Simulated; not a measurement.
The mean radii <r> (bohr) of the occupied orbitals of an atom or ion are listed with their occupations. Calculated with a radial shooting solver on a logarithmic mesh with Libxc functionals: scalar-relativistic Kohn-Sham, BLYP, spin-polarised, spherical densities, finite nucleus; Fermi nuclear charge, rms radius of each element as measured or else 0.836 A^(1/3) + 0.57 fm.

orbital  occ.      <r>
1s up       1  0.01301
1s down     1  0.01301
2s up       1  0.05460
2s down     1  0.05460
2p up       3  0.05131
2p down     3  0.05131
3s up       1   0.1409
3s down     1   0.1409
3p up       3   0.1459
3p down     3   0.1459
3d up       5   0.1329
3d down     5   0.1329
4s up       1   0.3041
4s down     1   0.3041
4p up       3   0.3288
4p down     3   0.3288
4d up       5   0.3406
4d down     5   0.3405
4f up       7   0.3339
4f down     7   0.3338
5s up       1   0.6267
5s down     1   0.6252
5p up       3   0.7070
5p down     3   0.7049
5d up       5   0.8237
5d down     5   0.8214
6s up       1    1.368
6s down     1    1.381
6p up       3    1.692
6p down     3    1.725
5f up       6    1.256
7s up       1    3.667
7s down     1    3.740
7p up       1    5.386

Name the element and its charge. Open shells, if any, are filled with parallel spins first.

Answer. Z = 95, americium, charge 0: Am in [Rn] 5f6 7s2 7p1. The 1s radius gives Z: for a bare nucleus <r> = (2 gamma + 1)/(2Z) with gamma = sqrt(1 - (Z/c)^2), 0.01285 bohr for Z = 95, and screening makes it slightly larger (0.01301 here). The occupations add up to 95, and the charge is Z minus that.

Timing: the calculation behind this took 0.46 s on one thread (processor not recorded).
